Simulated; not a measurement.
`B[SiH](C)BF` → `BB(C)[SiH2]F`  (isomerisation)

Gas-phase electronic energies from the program, PBE0-D4/def2-TZVP geometries. CCSD(T)/CBS is the MP2 limit (def2-TZVPP, def2-QZVPP) plus CCSD(T) − MP2 in def2-TZVPP, frozen cores. DFT in def2-TZVPP. B3LYP here is the variant with VWN-RPA as its local correlation; programs differ in this. One conformer a species, not always the lowest.

```csv
level,ΔE (kcal/mol),difference from CCSD(T)/CBS
PBE-D4,-5.3,0.2
r2SCAN-D4,-6.9,-1.4
PBE0-D4,-5.5,0.0
B3LYP-D4,-6.6,-1.1
ωB97X-V,-5.7,-0.2
ωB97M-V,-6.1,-0.6
B2PLYP,-6.0,-0.5
PBE,-5.2,0.3
r2SCAN,-6.9,-1.4
PBE0,-5.5,0.0
B3LYP,-6.5,-1.0
HF/def2-TZVPP,-5.9,-0.4
MP2/def2-TZVPP,-5.3,0.2
SCS-MP2/def2-TZVPP,-5.2,0.3
CCSD/def2-TZVPP,-4.9,0.6
CCSD(T)/def2-TZVPP,-4.4,1.1
HF/def2-QZVPP,-6.3,-0.8
MP2/def2-QZVPP,-6.1,-0.6
SCS-MP2/def2-QZVPP,-5.9,-0.4
HF/CBS(def2),-6.4,-0.9
MP2/CBS(def2),-6.4,-0.9
CCSD/CBS(def2),-6.0,-0.5
CCSD(T)/CBS,-5.5,0
```

Largest T1 diagnostic among the species: 0.014.

CCSD(T)/CBS has its own doubt, a few kJ/mol and more with outer-core shells, so smaller differences from it don't rank the levels.

Wall times of runs on species here (12 atoms): PBE-D4/def2-TZVPP single point (2 runs), 2.5 to 3 s each; CCSD(T)/def2-TZVPP single point (2 runs), 2.3 to 3.6 min each. They ran on 4 threads of Arm Neoverse V1. The hosts were shared with other jobs. The program was a development build.
